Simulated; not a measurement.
A search over several starts for the lowest SCF solution of CH₃CuOSi⁺, that is Cu(CO)(SiH3) with one electron fewer at the given spin, in a small basis.

```yaml
crystal:
  periodic: [false, false, false]
  atoms:
    - {symbol: Cu, position_ang: [-0.007792, 0.007075, 0.882978]}
    - {symbol: C, position_ang: [-0.034997, -0.015364, 2.777128]}
    - {symbol: O, position_ang: [-0.053996, -0.038865, 3.907666]}
    - {symbol: Si, position_ang: [0.019123, 0.011637, -1.436864]}
    - {symbol: H, position_ang: [1.353672, 0.371454, -2.028654]}
    - {symbol: H, position_ang: [-0.949465, 0.981958, -2.054132]}
    - {symbol: H, position_ang: [-0.326544, -1.317895, -2.048132]}
basis:
  gaussian: {orbitals: def2-SVP}
total_charge: 1
magnetization: {spin_polarized: true, initial_magnetization: 1}
hamiltonian: {xc: pbe0, dispersion: d4}
output: {orbitals: {seedname: orbitals}}
```

```sh
$ dft run in.yaml --threads 2 --pin off --events-out ev --progress --plain --max-ram 32768MiB --backend cpu
```

Shortened log:

```
Functional definition: PBE0
942 factors; integrals over basis functions are off by at most 1.2e-3 eV
mean field evaluation 1: about -55605.6380 eV, gradient 6.2e1 eV
mean field evaluation 2: about -54945.5359 eV, gradient 3.6e2 eV
mean field evaluation 4: about -55612.8001 eV, gradient 3.8e1 eV
mean field evaluation 8: about -55617.7141 eV, gradient 1.2e-1 eV
mean field evaluation 16: about -55617.8704 eV, gradient 4.1e-4 eV
mean field -55617.87035289 eV, -2043.9190363222 hartree, gradient 5.1e-5 eV, S^2 0.753800; 0 other end points of the search recorded, 0 dependent functions left out
reference -55617.87039559 eV, -2043.9190378915 hartree; 30, 29 occupied and 62, 63 virtual orbitals, 942 factors
Total energy: -55617.96461134 eV, -2043.9225002564 hartree
```

It took 2.4 s on 2 threads of AMD EPYC 7R13 on a shared host.
